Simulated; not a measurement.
The structure below was handed to an optimiser as a first guess. [tetrafluoroborate]− (intended: SMILES F[B-](F)(F)F), bond F1-B2 stretched by 0.9 A.

```xyz
5

F      1.3231     0.8272    -1.4211
B     -0.1143    -0.0692     0.1217
F     -0.9485    -0.9893    -0.5036
F      0.6177    -0.7099     1.1166
F     -0.8780     0.9412     0.6863
```
Charge -1, spin multiplicity 1.

Method: PBE0/def2-TZVPD, restricted.

After 7 energy evaluations the energy has fallen by 2.62 eV and the intended bonds are there. Against the start: Newly counted as bonds: F1–B2 (2.29 → 1.41 Å). The end point (Td): minimum.

Final geometry:
Bond lengths (Å): F1–B2 1.406, B2–F3 1.406, B2–F4 1.406, B2–F5 1.406; angles (°): F1–B2–F3 109.5, F1–B2–F4 109.5, F1–B2–F5 109.5, F3–B2–F4 109.5, F3–B2–F5 109.5, F4–B2–F5 109.5.

Bonds are judged by distance (1.2 times the sum of covalent radii, 1.32 for bridging hydrogen, 1.5 where pieces are held stiffly; atoms across a flat four-ring of two O, N, S or halogen bridges, and doubly bridged s-block atoms, are not joined).
